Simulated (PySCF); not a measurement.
## Correlation energy of Th⁴⁹⁺ (thorium, charge +49)

[Kr] 4d5, high-spin 6S determinant. Calculation: PySCF 2.14, in an uncontracted even-tempered set (17 s from 6.1 bohr⁻², ratio 2.5; 12 p from 8 bohr⁻², ratio 2.5; 8 d from 8 bohr⁻², ratio 2.5; 4 f from 36 bohr⁻², ratio 2.7; 3 g from 54 bohr⁻², ratio 2.7); the non-relativistic Hamiltonian (point nucleus). Frozen: [Ar] 3d10; 13 electrons correlated; the 29 highest virtual orbitals of each spin left out.

MP2 pair energies summed by pair of shells (mhartree):

```csv
pair,energy,share (%)
4p-4d,-142.28,48.5
4p-4p,-73.29,25.0
4d-4d,-37.27,12.7
4s-4p,-21.51,7.3
4s-4d,-16.43,5.6
4s-4s,-2.42,0.8
```

Total MP2 correlation energy: -293.19 mhartree.

At this charge a non-relativistic calculation is a model, useful for the Z dependence of the correlation energy.

Spin-orbit coupling is strong in this species, so the high-spin LS determinant is a model state.
